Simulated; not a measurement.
Born–Oppenheimer molecular dynamics of Cl3GeH3S (8 atoms, charge 0, multiplicity 1). It starts at the highest image of a converged band. Of that band: Neighbouring images differ by up to 2.1 eV, so the band resolves the path poorly. A vibrational analysis at the climbing image gives one clearly imaginary mode, 1230i cm⁻¹: a first-order saddle point.

Computed with RKS r2SCAN-D4/def2-SVP.

| Quantity | Value |
| --- | --- |
| ensemble | NVE (velocity Verlet) |
| time step | 0.5 fs |
| steps asked | 200 |
| starting velocities drawn for | 300 K |
| seed | 8677 |

First frame:

```xyz
8
Properties=species:S:1:pos:R:3
Ge -0.377 -0.056 -0.191
H -0.146 0.376 1.531
Cl 1.767 -0.494 -0.095
Cl -0.567 1.874 -1.100
Cl -0.931 -1.688 -1.520
S -2.632 0.015 0.878
H -2.547 -1.260 1.329
H -1.135 0.360 1.618
```

How far do the bonds stretch over the last three quarters of this one trajectory? (Pairs bonded in most of those frames.)


```json
{"bond": "Ge1–Cl3", "mean (Å)": "2.162", "spread (Å)": "0.044", "shortest": "2.09", "longest": "2.21"}
{"bond": "Ge1–Cl4", "mean (Å)": "2.141", "spread (Å)": "0.013", "shortest": "2.13", "longest": "2.17"}
{"bond": "Ge1–Cl5", "mean (Å)": "2.159", "spread (Å)": "0.048", "shortest": "2.09", "longest": "2.22"}
{"bond": "Ge1–S6", "mean (Å)": "2.251", "spread (Å)": "0.153", "shortest": "2.04", "longest": "2.54"}
{"bond": "H2–H8", "mean (Å)": "0.759", "spread (Å)": "0.001", "shortest": "0.76", "longest": "0.76"}
{"bond": "S6–H7", "mean (Å)": "1.359", "spread (Å)": "0.005", "shortest": "1.35", "longest": "1.37"}
```

Mean temperature of the second half: 2513 K. The conserved energy stayed within 0.022 meV per atom of its start (net change 0.004 meV per atom), so the integration is sound. The kinetic energy rose, since the run started high on the potential surface and went downhill. It ends in pieces (Cl3GeHS + H2), so much of that is their flight and rotation, not heat. A run of 0.1 ps of so small a system gives no equilibrium averages. The orbitals stay closed-shell, which can raise the energy where a bond breaks towards radicals; this wasn't checked here.

The run took 14 min on 4 threads of Intel(R) Xeon(R) Platinum 8259CL CPU @ 2.50GHz (Skylake/Cascade Lake) (shared host), peak memory 0.24 GiB.
